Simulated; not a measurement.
`C[Se][SiH2]O` + `O[Si@@H](Cl)[Si@@H](O)Cl` → `CO[Si@H](Cl)[Si@H](O)Cl` + `O[SiH2][SeH]`  (substitution at a C–Se bond)

Isolated molecules relaxed with PBE0-D4/def2-TZVP; ΔE leaves out vibrations. CCSD(T)/CBS adds triple-zeta CCSD(T) − MP2 to the extrapolated MP2 energy (def2 sets, frozen cores). Functionals use def2-TZVPP. For Se outer-core shells are correlated without core-valence functions, which leaves a few kJ/mol of doubt a bond. Scalar relativity is left out up to krypton. Each species was taken in one conformer, which may not be the lowest.

(1) Is it downhill or uphill in electronic energy at CCSD(T)/CBS, and by how much? (Best estimate.)

(2) What do these levels give: r2SCAN-D4, PBE0-D4, ωB97M-V, r2SCAN, HF/def2-QZVPP, MP2/CBS(def2)? (An estimate is asked.)

Largest T1 diagnostic among the species: 0.011.

## Answers

(1) The program gave: Uphill: ΔE = +42.4 kJ/mol.

(2) Computed: r2SCAN-D4 39.3, PBE0-D4 40.2, ωB97M-V 38.5, r2SCAN 39.6, HF/def2-QZVPP 28.5, MP2/CBS(def2) 49.5 kJ/mol.

In def2-TZVPP, CCSD(T) changes the Hartree–Fock value by +11.3 kJ/mol (the triples alone add +1.3 kJ/mol) and MP2 changes it by +18.5 kJ/mol.

Wall-clock times of runs on species here (7 to 13 atoms): PBE0-D4/def2-TZVPP single point (4 runs), 1.8 to 7 s each on 2 to 4 threads, plus one NVIDIA H100 GPU for 2 of the runs; PBE0-D4/def2-TZVP vibrational analysis, 97 s on 2 threads. They ran on various AMD EPYC and Arm Neoverse processors. The hosts and some GPUs were shared, and the program was a development build.
